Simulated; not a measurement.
A short molecular-dynamics run on `CCB(Cl)Cl`.

```yaml
crystal:
  periodic: [false, false, false]
  atoms:
    - {symbol: C, position_ang: [-0.583364, -0.670951, 0.897651]}
    - {symbol: C, position_ang: [0.477296, 0.210286, 0.255261]}
    - {symbol: B, position_ang: [0.296221, 0.581080, -1.245631]}
    - {symbol: Cl, position_ang: [-1.060922, 0.021570, -2.196355]}
    - {symbol: Cl, position_ang: [1.482188, 1.597002, -2.043075]}
    - {symbol: H, position_ang: [-0.660335, -1.634372, 0.389698]}
    - {symbol: H, position_ang: [-1.568956, -0.203274, 0.852632]}
    - {symbol: H, position_ang: [-0.352325, -0.863766, 1.947236]}
    - {symbol: H, position_ang: [1.472233, -0.247280, 0.344775]}
    - {symbol: H, position_ang: [0.580967, 1.158304, 0.800708]}
basis:
  gaussian: {orbitals: "6-31G*"}
hamiltonian: {xc: {name: BLYP}}
md: {timestep: 0.5 fs, n_steps: 50, ensemble: nvt_nose_hoover, temperature: 1500, initial_velocities: maxwell_boltzmann, seed: 476}
```

```sh
$ dft run in.yaml --threads 2 --pin off --events-out ev --progress --plain --max-ram 31744MiB --backend cpu
```

```
step  time (fs)  potential energy (eV)  kinetic (eV)  T (K)  conserved (eV)
   0        0.0            -27876.6538        1.5511   1500     -27875.1027
   1        0.5            -27876.6387        1.5365   1486     -27875.1022
   2        1.0            -27876.5550        1.4543   1406     -27875.1008
   3        1.5            -27876.4242        1.3252   1282     -27875.0990
   4        2.0            -27876.2727        1.1753   1137     -27875.0975
   5        2.5            -27876.1239        1.0274    994     -27875.0965
   6        3.0            -27875.9933        0.8974    868     -27875.0961
   7        3.5            -27875.8893        0.7935    767     -27875.0959
   8        4.0            -27875.8147        0.7190    695     -27875.0959
   9        4.5            -27875.7697        0.6739    652     -27875.0961
  10        5.0            -27875.7517        0.6557    634     -27875.0964
  11        5.5            -27875.7554        0.6589    637     -27875.0970
  12        6.0            -27875.7718        0.6747    652     -27875.0978
  13        6.5            -27875.7890        0.6911    668     -27875.0987
  14        7.0            -27875.7938        0.6952    672     -27875.0995
  15        7.5            -27875.7763        0.6777    655     -27875.0997
  16        8.0            -27875.7360        0.6384    617     -27875.0990
  17        8.5            -27875.6886        0.5931    574     -27875.0970
  18        9.0            -27875.6659        0.5730    554     -27875.0947
  19        9.5            -27875.7039        0.6122    592     -27875.0937
  20       10.0            -27875.8172        0.7242    700     -27875.0953
  21       10.5            -27875.9818        0.8858    857     -27875.0987
  22       11.0            -27876.1466        1.0479   1013     -27875.1018
  23       11.5            -27876.2633        1.1640   1126     -27875.1030
  24       12.0            -27876.3107        1.2126   1173     -27875.1024
  25       12.5            -27876.2950        1.1991   1160     -27875.1008
  26       13.0            -27876.2372        1.1434   1106     -27875.0993
  27       13.5            -27876.1591        1.0671   1032     -27875.0982
  28       14.0            -27876.0774        0.9866    954     -27875.0975
  29       14.5            -27876.0032        0.9135    883     -27875.0969
  30       15.0            -27875.9448        0.8561    828     -27875.0965
  31       15.5            -27875.9086        0.8207    794     -27875.0962
  32       16.0            -27875.8987        0.8115    785     -27875.0961
  33       16.5            -27875.9158        0.8289    802     -27875.0964
  34       17.0            -27875.9559        0.8690    840     -27875.0969
  35       17.5            -27876.0100        0.9229    893     -27875.0978
  36       18.0            -27876.0649        0.9775    945     -27875.0988
  37       18.5            -27876.1043        1.0165    983     -27875.1000
  38       19.0            -27876.1116        1.0236    990     -27875.1009
  39       19.5            -27876.0740        0.9864    954     -27875.1013
  40       20.0            -27875.9884        0.9022    872     -27875.1007
  41       20.5            -27875.8674        0.7837    758     -27875.0989
  42       21.0            -27875.7409        0.6602    638     -27875.0965
  43       21.5            -27875.6471        0.5687    550     -27875.0947
  44       22.0            -27875.6140        0.5361    518     -27875.0948
  45       22.5            -27875.6411        0.5618    543     -27875.0966
  46       23.0            -27875.6999        0.6190    599     -27875.0989
  47       23.5            -27875.7540        0.6724    650     -27875.1003
  48       24.0            -27875.7786        0.6974    674     -27875.1005
  49       24.5            -27875.7664        0.6867    664     -27875.0999
  50       25.0            -27875.7235        0.6454    624     -27875.0990
```

Velocities are drawn at the set temperature; a run this short doesn't reach equilibrium.

Frames (Å, forces in eV/Å):

```xyz
10
time=0.0 fs
C    -0.583   -0.671    0.898   -0.144   -0.141    0.155
C     0.477    0.210    0.255    0.133    0.106   -0.073
B     0.296    0.581   -1.246    0.041   -0.043    0.217
Cl   -1.061    0.022   -2.196   -0.631   -0.259   -0.446
Cl    1.482    1.597   -2.043    0.558    0.470   -0.352
H    -0.660   -1.634    0.390   -0.039   -0.324   -0.139
H    -1.569   -0.203    0.853   -0.329    0.133    0.008
H    -0.352   -0.864    1.947    0.056   -0.082    0.363
H     1.472   -0.247    0.345    0.316   -0.150    0.063
H     0.581    1.158    0.801    0.038    0.290    0.205
10
time=1.5 fs
C    -0.595   -0.676    0.891    0.017    1.534    2.013
C     0.484    0.206    0.256    0.214    1.329    1.313
B     0.293    0.559   -1.255    0.619    0.579    0.504
Cl   -1.065    0.023   -2.197   -0.730   -0.358   -0.505
Cl    1.487    1.603   -2.045    0.326    0.221   -0.262
H    -0.578   -1.639    0.458   -0.435   -1.472   -0.694
H    -1.615   -0.178    0.833    0.855   -0.730    0.109
H    -0.274   -0.794    1.981   -0.785   -0.024   -0.875
H     1.485   -0.269    0.403   -0.199    0.208   -0.124
H     0.538    1.179    0.938    0.119   -1.286   -1.477
10
time=3.0 fs
C    -0.606   -0.678    0.888    0.575    1.530    2.519
C     0.490    0.205    0.259    0.092    1.448    2.001
B     0.291    0.538   -1.264    1.097    1.079    0.745
Cl   -1.070    0.025   -2.198   -0.798   -0.432   -0.544
Cl    1.491    1.608   -2.048    0.121   -0.005   -0.183
H    -0.504   -1.673    0.512   -0.726   -1.087   -0.527
H    -1.643   -0.167    0.816    1.340   -1.182    0.168
H    -0.212   -0.725    1.998   -1.447   -0.187   -1.418
H     1.493   -0.286    0.458   -0.579    0.479   -0.343
H     0.498    1.173    1.044    0.324   -1.643   -2.417
10
time=4.5 fs
C    -0.617   -0.678    0.889    1.571    0.126    2.097
C     0.497    0.205    0.266   -0.258    1.140    2.019
B     0.292    0.519   -1.271    1.428    1.436    0.956
Cl   -1.075    0.026   -2.199   -0.804   -0.473   -0.546
Cl    1.496    1.614   -2.051   -0.045   -0.196   -0.118
H    -0.446   -1.728    0.556   -1.084    0.331   -0.082
H    -1.644   -0.182    0.802    1.071   -1.149    0.161
H    -0.181   -0.660    1.985   -1.776   -0.438   -1.232
H     1.490   -0.293    0.506   -0.612    0.537   -0.513
H     0.464    1.134    1.100    0.509   -1.312   -2.742
10
time=6.0 fs
C    -0.624   -0.678    0.894    2.692   -1.328    1.290
C     0.503    0.208    0.276   -0.797    0.502    1.270
B     0.295    0.503   -1.277    1.582    1.653    1.133
Cl   -1.081    0.027   -2.200   -0.728   -0.477   -0.501
Cl    1.501    1.620   -2.054   -0.174   -0.353   -0.066
H    -0.412   -1.777    0.597   -1.311    1.358    0.137
H    -1.623   -0.220    0.792    0.072   -0.672    0.039
H    -0.188   -0.604    1.947   -1.678   -0.646   -0.337
H     1.474   -0.289    0.544   -0.260    0.346   -0.573
H     0.442    1.067    1.097    0.602   -0.383   -2.394
10
time=7.5 fs
C    -0.627   -0.680    0.901    3.336   -2.248    0.036
C     0.508    0.212    0.288   -1.329   -1.035   -0.686
B     0.301    0.490   -1.280    1.550    1.742    1.241
Cl   -1.087    0.027   -2.202   -0.562   -0.443   -0.408
Cl    1.506    1.625   -2.056   -0.269   -0.480   -0.017
H    -0.405   -1.799    0.641   -1.248    1.602    0.125
H    -1.601   -0.272    0.782   -1.219   -0.021   -0.209
H    -0.230   -0.562    1.903   -1.099   -0.649    1.285
H     1.453   -0.277    0.569    0.349   -0.019   -0.508
H     0.432    0.993    1.045    0.492    1.552   -0.859
10
time=9.0 fs
C    -0.624   -0.686    0.909    2.709   -1.947   -1.080
C     0.511    0.213    0.299   -1.558   -3.475   -3.294
B     0.311    0.481   -1.280    1.350    1.714    1.206
Cl   -1.093    0.027   -2.204   -0.321   -0.377   -0.277
Cl    1.510    1.631   -2.059   -0.342   -0.582    0.041
H    -0.424   -1.786    0.688   -0.869    1.015   -0.051
H    -1.603   -0.326    0.768   -1.539    0.256   -0.407
H    -0.295   -0.534    1.886   -0.462   -0.428    2.740
H     1.439   -0.266    0.583    0.854   -0.309   -0.378
H     0.432    0.955    0.976    0.177    4.135    1.500
10
time=10.5 fs
C    -0.616   -0.695    0.915    1.072    0.070   -0.363
C     0.510    0.209    0.304   -1.566   -3.389   -3.003
B     0.323    0.475   -1.279    1.022    1.578    0.972
Cl   -1.100    0.027   -2.207   -0.034   -0.284   -0.121
Cl    1.515    1.635   -2.062   -0.399   -0.660    0.115
H    -0.462   -1.754    0.733   -0.246   -0.489   -0.349
H    -1.636   -0.375    0.745   -0.437    0.110   -0.369
H    -0.372   -0.515    1.925   -0.400   -0.371    2.106
H     1.443   -0.261    0.589    0.856   -0.262   -0.290
H     0.437    1.000    0.935    0.132    3.698    1.302
10
time=12.0 fs
C    -0.606   -0.704    0.920   -0.657    2.390    1.588
C     0.507    0.199    0.305   -1.201   -0.732   -0.694
B     0.337    0.473   -1.275    0.604    1.386    0.620
Cl   -1.107    0.027   -2.209    0.268   -0.178    0.042
Cl    1.519    1.640   -2.065   -0.436   -0.723    0.199
H    -0.505   -1.732    0.771    0.336   -2.053   -0.568
H    -1.679   -0.421    0.715    0.881    0.018   -0.197
H    -0.457   -0.504    2.006   -0.419   -0.551   -0.048
H     1.464   -0.262    0.589    0.343    0.083   -0.289
H     0.445    1.119    0.919    0.282    0.361   -0.653
10
time=13.5 fs
C    -0.598   -0.709    0.928   -1.894    2.416    2.701
C     0.502    0.188    0.303   -0.424    0.960    0.463
B     0.353    0.473   -1.270    0.137    1.182    0.280
Cl   -1.113    0.027   -2.211    0.558   -0.072    0.198
Cl    1.523    1.644   -2.067   -0.449   -0.775    0.275
H    -0.542   -1.752    0.797    0.642   -1.719   -0.465
H    -1.703   -0.467    0.680    1.576    0.130   -0.051
H    -0.551   -0.506    2.088   -0.089   -0.620   -1.673
H     1.493   -0.260    0.582   -0.297    0.437   -0.303
H     0.458    1.249    0.891    0.240   -1.940   -1.425
10
time=15.0 fs
C    -0.592   -0.710    0.940   -2.493    0.574    2.754
C     0.496    0.178    0.303    0.298    1.613    0.639
B     0.368    0.475   -1.264   -0.337    0.954   -0.003
Cl   -1.119    0.027   -2.213    0.815    0.027    0.332
Cl    1.526    1.647   -2.070   -0.438   -0.807    0.334
H    -0.564   -1.806    0.813    0.814    0.076   -0.196
H    -1.695   -0.509    0.644    1.566    0.337   -0.008
H    -0.646   -0.520    2.135    0.382   -0.499   -2.302
H     1.515   -0.250    0.569   -0.692    0.588   -0.250
H     0.477    1.339    0.833    0.086   -2.864   -1.299
10
time=16.5 fs
C    -0.591   -0.710    0.958   -2.303   -1.042    2.159
C     0.491    0.170    0.304    0.668    1.835    0.390
B     0.383    0.480   -1.259   -0.782    0.672   -0.233
Cl   -1.125    0.026   -2.215    1.022    0.118    0.436
Cl    1.529    1.650   -2.072   -0.410   -0.811    0.374
H    -0.570   -1.859    0.825    0.907    1.431    0.005
H    -1.654   -0.545    0.608    0.891    0.534   -0.138
H    -0.734   -0.545    2.134    0.783   -0.242   -2.072
H     1.524   -0.227    0.551   -0.679    0.493   -0.110
H     0.497    1.369    0.748   -0.098   -2.989   -0.811
10
time=18.0 fs
C    -0.594   -0.711    0.979   -1.247   -1.846    0.836
C     0.487    0.167    0.305    0.613    1.563   -0.104
B     0.397    0.485   -1.254   -1.172    0.318   -0.438
Cl   -1.130    0.026   -2.217    1.175    0.202    0.508
Cl    1.532    1.653   -2.074   -0.375   -0.789    0.402
H    -0.556   -1.883    0.837    0.889    1.876    0.103
H    -1.595   -0.569    0.568   -0.266    0.655   -0.472
H    -0.805   -0.574    2.090    0.922    0.141   -0.855
H     1.518   -0.193    0.530   -0.254    0.195    0.092
H     0.515    1.336    0.646   -0.285   -2.315   -0.071
10
time=19.5 fs
C    -0.600   -0.716    1.002    0.098   -1.837   -1.572
C     0.483    0.165    0.306    0.257   -0.005   -0.808
B     0.408    0.492   -1.249   -1.479   -0.093   -0.656
Cl   -1.135    0.026   -2.219    1.279    0.279    0.550
Cl    1.535    1.655   -2.076   -0.348   -0.752    0.433
H    -0.523   -1.867    0.851    0.789    1.529    0.110
H    -1.540   -0.579    0.518   -1.123    0.606   -0.727
H    -0.857   -0.601    2.029    0.566    0.625    1.420
H     1.507   -0.156    0.512    0.386   -0.191    0.294
H     0.528    1.255    0.543   -0.425   -0.161    0.956
10
time=21.0 fs
C    -0.605   -0.724    1.022    0.573   -0.723   -3.856
C     0.480    0.164    0.306   -0.012   -3.085   -1.409
B     0.416    0.498   -1.247   -1.683   -0.481   -0.871
Cl   -1.138    0.026   -2.220    1.340    0.347    0.568
Cl    1.538    1.656   -2.077   -0.334   -0.716    0.466
H    -0.473   -1.820    0.868    0.685    0.366    0.022
H    -1.509   -0.577    0.453   -0.913    0.309   -0.348
H    -0.898   -0.614    1.998    0.011    0.981    3.066
H     1.504   -0.123    0.499    0.772   -0.454    0.420
H     0.531    1.173    0.460   -0.439    3.456    1.941
10
time=22.5 fs
C    -0.609   -0.734    1.036   -0.339    1.373   -3.550
C     0.478    0.157    0.303    0.322   -3.475   -1.238
B     0.421    0.503   -1.245   -1.782   -0.716   -0.943
Cl   -1.141    0.027   -2.220    1.365    0.398    0.564
Cl    1.540    1.657   -2.078   -0.321   -0.691    0.473
H    -0.408   -1.766    0.885    0.658   -1.307   -0.100
H    -1.495   -0.568    0.382   -0.161   -0.146    0.536
H    -0.937   -0.607    2.028    0.194    0.871    1.765
H     1.517   -0.098    0.495    0.544   -0.453    0.436
H     0.525    1.161    0.418   -0.480    4.146    2.055
10
time=24.0 fs
C    -0.614   -0.740    1.043   -1.254    2.557   -2.131
C     0.476    0.145    0.298    1.039   -0.098   -0.544
B     0.423    0.507   -1.246   -1.792   -0.724   -0.789
Cl   -1.143    0.027   -2.221    1.361    0.424    0.547
Cl    1.543    1.658   -2.079   -0.301   -0.687    0.443
H    -0.329   -1.739    0.900    0.479   -1.927   -0.016
H    -1.486   -0.563    0.322    0.325   -0.556    1.285
H    -0.971   -0.582    2.094    0.794    0.437   -0.604
H     1.541   -0.084    0.501   -0.110   -0.276    0.369
H     0.508    1.231    0.418   -0.541    0.851    1.440
10
time=25.0 fs
C    -0.619   -0.743    1.045   -1.110    2.124   -1.564
C     0.475    0.136    0.294    1.353    1.762   -0.088
B     0.422    0.509   -1.247   -1.755   -0.634   -0.633
Cl   -1.144    0.028   -2.221    1.347    0.428    0.536
Cl    1.544    1.658   -2.080   -0.295   -0.697    0.418
H    -0.271   -1.742    0.909    0.043   -1.241    0.187
H    -1.477   -0.565    0.296    0.378   -0.734    1.526
H    -0.985   -0.559    2.134    1.050    0.158   -1.653
H     1.557   -0.077    0.509   -0.541   -0.152    0.302
H     0.491    1.293    0.437   -0.470   -1.013    0.969
```

Run time 62 s (2 threads of an AMD EPYC 7R13 on a shared host); peak host memory 0.22 GiB.
